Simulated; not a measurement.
The numbers below are computed, except where a source is named.
Ionisation of neutral francium, [Rn] 7s1, to [Rn] as the strength of local exchange is varied. Code: a radial shooting solver on a logarithmic mesh with Libxc functionals. Model: scalar-relativistic Kohn-Sham, Slater X-alpha exchange (alpha = 2/3 is LDA exchange), no correlation, spin-unpolarised, spherical densities, finite nucleus; Fermi nuclear charge, rms radius 5.6951 fm.

alpha  E(Fr) (hartree)  exchange (hartree)  IE (eV)  -e of the level emptied (eV)  <r> of it (bohr)
0.667      -24226.9750           -406.3049    3.496                    1.673 (7s)             5.693
0.748      -24276.7119           -456.5842    3.772                    1.921 (7s)             5.485
0.835      -24330.2471           -510.8138    4.080                    2.203 (7s)             5.282
0.862      -24346.8855           -527.6912    4.178                    2.294 (7s)             5.223
0.902      -24371.5560           -552.7361    4.326                    2.432 (7s)             5.139
0.922      -24383.9005           -565.2771    4.400                    2.502 (7s)             5.098
0.969      -24412.9348           -594.7969    4.578                    2.670 (7s)             5.006
0.989      -24425.3003           -607.3792    4.654                    2.742 (7s)             4.968

NIST Atomic Spectra Database: 4.073 eV (measured). The Delta-SCF value meets it near alpha = 0.83. Spin polarisation and multiplet splitting are left out, so open shells lie too high by an amount that depends on their filling.

Beside tabulated values, note that spin-unpolarised runs miss the spin-polarisation part of the exchange energy of open shells, and scalar-relativistic runs lack spin-orbit coupling.

Timing: 16 timed runs behind this needed 0.12 to 0.14 s of wall time each (median 0.13 s), on one thread (processor not recorded).
